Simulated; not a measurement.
Computed order of ionisation of americium. At each step one electron was removed from each of the four highest sub-shells of the ion before, moves of one valence electron (up to charge 6) and mostly the configuration listed by NIST too were tried, and the lowest configuration was kept. Method: scalar-relativistic Kohn-Sham, PBEsol, spin-polarised, spherical densities, finite nucleus; Fermi nuclear charge, rms radius of each element as measured or else 0.836 A^(1/3) + 0.57 fm; computed with a radial shooting solver on a logarithmic mesh with Libxc functionals. Open shells are filled with parallel spins first.

species  lowest configuration found                 NIST configuration  margin to the next tried (eV)  IE (eV)  NIST IE (eV)       kind
Am                     [Rn] 5f7 7s2                               same                          1.624    5.807         5.974       exp.
Am+                    [Rn] 5f7 7s1                               same                          2.227   12.194          11.7  semi-emp.
Am2+                       [Rn] 5f7                               same                          4.016   24.036          21.7  semi-emp.
Am3+                       [Rn] 5f6                               same                          8.656   38.392          36.8  semi-emp.
Am4+                       [Rn] 5f5                               same                         12.812   54.076            50     theory
Am5+                       [Rn] 5f4                               same                         12.986   70.887            68     theory
Am6+                       [Rn] 5f3                               same                         10.978   88.690            95     theory
Am7+                       [Rn] 5f2  [Hg] 5f3 6p5 lies 8.711 eV higher                          8.711   107.39           110     theory
Am8+                       [Rn] 5f1             differs (not computed)                          6.220   126.90           125     theory
Am9+                           [Rn]             differs (not computed)                          3.534   147.84           141     theory
Am10+                      [Hg] 6p5             differs (not computed)                         37.995   162.87           163     theory
Am11+                      [Hg] 6p4             differs (not computed)                         39.022   177.92           184     theory
Am12+                      [Hg] 6p3             differs (not computed)                         40.120   197.53           206     theory
Am13+                      [Hg] 6p2                               same                         36.652   213.50           225     theory

Reference values: NIST Atomic Spectra Database (exp. = measured, semi-emp. = semi-empirical, theory = theoretical value adopted there). Open shells are spherical and high-spin; term and fine-structure splittings are not resolved. Spin-orbit splitting is averaged out at the scalar-relativistic level. Tried without a valid solution: [Rn] 5f8 7s1.

Beside tabulated values, note that scalar-relativistic runs lack spin-orbit coupling.

Time and hardware: 15 timed runs behind this needed 0.38 to 5.6 s of wall time each (median 0.4 s), on one thread (processor not recorded).
